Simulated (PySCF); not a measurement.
HIOZn (SMILES [OH][Zn][I]), singlet, geometry from GFN2-xTB (such geometries of metal compounds can be far from the true shape) (core potentials on I); PBE/def2-SVP, C-PCM(methanol) run with PySCF.

The PySCF input:
```python
from pyscf import gto, scf, dft, solvent

mol = gto.Mole()
mol.atom = '''
    Zn    0.04636425   -0.71481377    1.03301549
    I    -0.06799815    0.81204645   -0.84187813
    O     0.24390892   -2.35125016    1.42013560
    H     0.26170305   -2.78404751    2.26799131
'''
mol.basis = 'def2-svp'
mol.ecp = {'I': 'def2-svp'}
mol.verbose = 4
mol.build()

mf = dft.RKS(mol)
mf.xc = 'pbe'
mf = mf.PCM()
mf.with_solvent.method = 'C-PCM'
mf.with_solvent.eps = 32.613
mf.kernel()
```

What does PySCF print? Leave out banner, timings and long lists.


```
PySCF version 2.14.0

[INPUT] verbose = 4
[INPUT] num. atoms = 4
[INPUT] num. electrons = 64
[INPUT] charge = 0
[INPUT] spin (= nelec alpha-beta = 2S) = 0
[INPUT] symmetry False subgroup None
[INPUT] Mole.unit = angstrom
[INPUT] Symbol           X                Y                Z      unit          X                Y                Z       unit  Magmom
[INPUT]  1 Zn     0.046364250000  -0.714813770000   1.033015490000 AA    0.087615734471  -1.350802255368   1.952116358533 Bohr   0.0
[INPUT]  2 I     -0.067998150000   0.812046450000  -0.841878130000 AA   -0.128497880477   1.534545390925  -1.590919095961 Bohr   0.0
[INPUT]  3 O      0.243908920000  -2.351250160000   1.420135600000 AA    0.460921058138  -4.443218852740   2.683667343745 Bohr   0.0
[INPUT]  4 H      0.261703050000  -2.784047510000   2.267991310000 AA    0.494547090463  -5.261087311677   4.285882428794 Bohr   0.0

nuclear repulsion = 279.877411033201
number of shells = 30
number of NR pGTOs = 165
number of NR cGTOs = 76
basis = def2-svp
ecp = {'I': 'def2-svp'}

******** <class 'pyscf.solvent._attach_solvent.PCMRKS'> ********
method = PCMRKS
initial guess = minao
damping factor = 0
level_shift factor = 0
DIIS = <class 'pyscf.scf.diis.CDIIS'>
diis_start_cycle = 1
diis_space = 8
diis_damp = 0
SCF conv_tol = 1e-09
SCF conv_tol_grad = None
SCF max_cycles = 50
direct_scf = True
direct_scf_tol = 1e-13
XC library pyscf.dft.libxc version 7.1.2
    S. Lehtola, C. Steigemann, M. J. T. Oliveira, and M. A. L. Marques,  SoftwareX 7, 1–5 (2018)
XC functionals = pbe
    J. P. Perdew, K. Burke, and M. Ernzerhof,  Phys. Rev. Lett. 77, 3865 (1996)
    J. P. Perdew, K. Burke, and M. Ernzerhof,  Phys. Rev. Lett. 78, 1396 (1997)
    J. P. Perdew, K. Burke, and M. Ernzerhof,  Phys. Rev. Lett. 77, 3865 (1996)
    J. P. Perdew, K. Burke, and M. Ernzerhof,  Phys. Rev. Lett. 78, 1396 (1997)
radial grids:
    Treutler-Ahlrichs [JCP 102, 346 (1995); DOI:10.1063/1.469408] (M4) radial grids

becke partition: Becke, JCP 88, 2547 (1988); DOI:10.1063/1.454033
pruning grids: <function nwchem_prune>
grids dens level: 3
symmetrized grids: False
atomic radii adjust function: <function treutler_atomic_radii_adjust>
small_rho_cutoff = 0
******** <class 'pyscf.solvent.pcm.PCM'> (In testing) ********

WARN: PCM is an experimental feature. It is still in testing.
Features and APIs may be changed in the future.

lebedev_order = 29 (302 grids per sphere)
eps = 32.613
frozen = False
Set gradient conv threshold to 3.16228e-05
Initial guess from minao.
tot grids = 66488
PCM E_diel = -0.329849206634159
Solvent Energy = -0.329849206634159
init E= -2121.59495758945
  HOMO = -0.344771572278145  LUMO = -0.232917630835722  gap/eV = 3.04370
PCM E_diel = -0.119816946128697
Solvent Energy = -0.119816946128697
cycle= 1 E= -2150.29685341096  delta_E= -28.7  |g|= 3.51  |ddm|= 8.83
  HOMO = 0.0428187491568231  LUMO = 0.0541509684814011  gap/eV = 0.30837
PCM E_diel = -0.421665957517582
Solvent Energy = -0.421665957517582
cycle= 2 E= -2148.78695276897  delta_E= 1.51  |g|= 3.95  |ddm|= 9.31
  HOMO = -0.206130487160318  LUMO = -0.047086514904926  gap/eV = 4.32781
PCM E_diel = -0.0617302397123766
Solvent Energy = -0.0617302397123766
cycle= 3 E= -2152.11884776941  delta_E= -3.33  |g|= 1.13  |ddm|= 6.13
  HOMO = -0.192379222139229  LUMO = -0.0685834480613252  gap/eV = 3.36865
PCM E_diel = -0.029847572570461
Solvent Energy = -0.029847572570461
cycle= 4 E= -2152.24345016903  delta_E= -0.125  |g|= 0.671  |ddm|= 1.07
  HOMO = -0.206837674138468  LUMO = -0.053185209670616  gap/eV = 4.18110
PCM E_diel = -0.0286704532367013
Solvent Energy = -0.0286704532367013
cycle= 5 E= -2152.30931209882  delta_E= -0.0659  |g|= 0.131  |ddm|= 0.763
  HOMO = -0.203133972764169  LUMO = -0.051125767509923  gap/eV = 4.13635
PCM E_diel = -0.0304616868334129
Solvent Energy = -0.0304616868334129
cycle= 6 E= -2152.31267308808  delta_E= -0.00336  |g|= 0.0987  |ddm|= 0.249
  HOMO = -0.212926694092068  LUMO = -0.0535009937534525  gap/eV = 4.33819
PCM E_diel = -0.0319041016665498
Solvent Energy = -0.0319041016665498
cycle= 7 E= -2152.3144039574  delta_E= -0.00173  |g|= 0.00893  |ddm|= 0.0758
  HOMO = -0.212181954647703  LUMO = -0.0533041498918294  gap/eV = 4.32329
PCM E_diel = -0.0314157181775444
Solvent Energy = -0.0314157181775444
cycle= 8 E= -2152.31442647132  delta_E= -2.25e-05  |g|= 0.00194  |ddm|= 0.0136
  HOMO = -0.212103145420301  LUMO = -0.0531709226198842  gap/eV = 4.32477
PCM E_diel = -0.0314676337727995
Solvent Energy = -0.0314676337727995
cycle= 9 E= -2152.31442766356  delta_E= -1.19e-06  |g|= 0.000145  |ddm|= 0.00295
  HOMO = -0.212118959749739  LUMO = -0.0531786593338168  gap/eV = 4.32499
PCM E_diel = -0.0314639434730538
Solvent Energy = -0.0314639434730538
cycle= 10 E= -2152.31442767002  delta_E= -6.47e-09  |g|= 2.05e-05  |ddm|= 0.000225
  HOMO = -0.212119787231649  LUMO = -0.0531792923751979  gap/eV = 4.32499
PCM E_diel = -0.0314641180366792
Solvent Energy = -0.0314641180366792
cycle= 11 E= -2152.31442767012  delta_E= -9.09e-11  |g|= 4.34e-06  |ddm|= 2.37e-05
  HOMO = -0.212119061348317  LUMO = -0.0531787339968304  gap/eV = 4.32499
PCM E_diel = -0.0314642633696537
Solvent Energy = -0.0314642633696537
Extra cycle  E= -2152.31442767011  delta_E= 5e-12  |g|= 7.03e-06  |ddm|= 9.52e-06
converged SCF energy = -2152.31442767011
```
